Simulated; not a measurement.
The numbers below are computed, except where a source is named.
Si8+, 6 electrons, occupied as [He] 2s2 2p2 (the NIST ground configuration).

Code: a radial shooting solver on a logarithmic mesh with Libxc functionals. Model: Dirac Kohn-Sham, PBEsol, spin-unpolarised, spherical densities, finite nucleus; open shells fill j = l - 1/2 first; Fermi nuclear charge, rms radius 3.1224 fm.

Energy parts (eV):
total: -6843.007
kinetic: 6873.073
electron-nucleus: -14805.075
Hartree: 1452.486
exchange-correlation: -363.492

Orbitals (lengths in bohr, moments of r in powers of bohr; <r^-3> diverges for s and p1/2; r(90%) holds 90 % of the orbital's charge):
1s1/2: occ. 2; eigenvalue (eV) -2067.385; <1/r> 13.66; r(90%) 0.198; <r^2> 0.01656
2s1/2: occ. 2; eigenvalue (eV) -358.3549; <1/r> 2.922; r(90%) 0.778; <r^2> 0.2991
2p1/2: occ. 2; eigenvalue (eV) -323.5693; <1/r> 2.852; r(90%) 0.728; <r^2> 0.2444
2p3/2: occ. 0; eigenvalue (eV) -322.6473; <r^-3> 66.35; <1/r> 2.839; r(90%) 0.730; <r^2> 0.2459

The highest occupied level is 2p1/2 at -323.57 eV. Summed over all electrons, <r^2> = 1.120 bohr^2, which gives a Langevin (diamagnetic) susceptibility term of -0.887 x 10^-6 cm^3/mol. For comparison, the ionisation energy in NIST's Atomic Spectra Database is 351.3 eV (semi-empirical). In exact Kohn-Sham theory the highest level is minus the ionisation energy, but local and semilocal functionals leave it too shallow, through self-interaction and a potential that decays too fast; potentials with the right tail come closer. The density falls to 0.001 e/bohr^3 at r = 1.42 bohr.

Beside tabulated values, note that spin-unpolarised runs miss the spin-polarisation part of the exchange energy of open shells.

Cost: the calculation behind this took 0.03 s of wall time on one thread (processor not recorded).
